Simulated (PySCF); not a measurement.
A structure optimised at GFN2-xTB (Å):
```
atom  x, y, z in Å
C1     2.0421   -0.4544    0.0675
C2     1.7663    0.8868   -0.2756
C3     0.4809    1.3248   -0.3573
N4    -0.5333    0.4644   -0.1083
C5    -1.8820    0.6269   -0.1173
C6    -2.4105   -0.5990    0.2120
N7    -1.4432   -1.5089    0.4242
C8    -0.3021   -0.8725    0.2323
C9     1.0214   -1.3269    0.3191
H10    3.0687   -0.7795    0.1278
H11    2.5757    1.5702   -0.4744
H12    0.2130    2.3389   -0.6146
H13   -2.3491    1.5624   -0.3470
H14   -3.4441   -0.8683    0.3061
H15    1.1918   -2.3569    0.5836
```

Neutral, closed shell.

(1) Which heavy atoms are bonded, and with what formal order?

(2) Which species is it?

(3) Name the point group.

(4) Which rings does it hold (smallest set)?

(5) Classify the heavy atoms.

(6) What is the arrangement about C9?

(7) What is the arrangement about C6?

Answers

(1) C1–C2 1.41 Å (aromatic); C2–C3 1.36 Å (aromatic); C3–N4 1.35 Å (aromatic); N4–C5 1.36 Å (aromatic); C5–C6 1.37 Å (aromatic); C6–N7 1.34 Å (aromatic); N7–C8 1.32 Å (aromatic); C8–C9 1.40 Å (aromatic); C1–C9 1.37 Å (aromatic); N4–C8 1.40 Å (aromatic). Bonds to hydrogen (Å): C1–H10 1.08; C2–H11 1.08; C3–H12 1.08; C5–H13 1.07; C6–H14 1.07; C9–H15 1.08.

(2) `c1ccn2ccnc2c1`, C7H6N2. Among its features: pyridine-type ring nitrogen and pyrrole-type ring nitrogen.

(3) Cs (every atom within 0.08 Å of its image).

(4) N4–C5–C6–N7–C8 (5 members, 0.00 Å rms from planarity); C1–C2–C3–N4–C8–C9 (6 members, 0.00 Å rms from planarity).

(5) C1: aromatic CH carbon; C2: aromatic CH carbon; C3: aromatic CH next to a ring nitrogen; N4: pyrrole-type nitrogen; C5: aromatic CH next to a ring nitrogen; C6: aromatic CH next to a ring nitrogen; N7: pyridine-type nitrogen; C8: ring-fusion aromatic carbon; C9: aromatic CH carbon.

(6) It has 3 neighbours (C8, C1, H15) and is planar (angles 122.5°, 119.1° and 118.3°, sum 360.0°, 0.00 Å off the plane of its three neighbours).

(7) It has 3 neighbours (C5, N7, H14) and is planar (angles 128.0°, 120.6° and 111.4°, sum 360.0°, 0.00 Å off the plane of its three neighbours).

The numbers are calculated, not measured.

Time and hardware: the TDDFT wB97X-D/def2-SVPD run behind this (15 atoms in its input) took 40 s of wall time on one thread (processor not recorded).
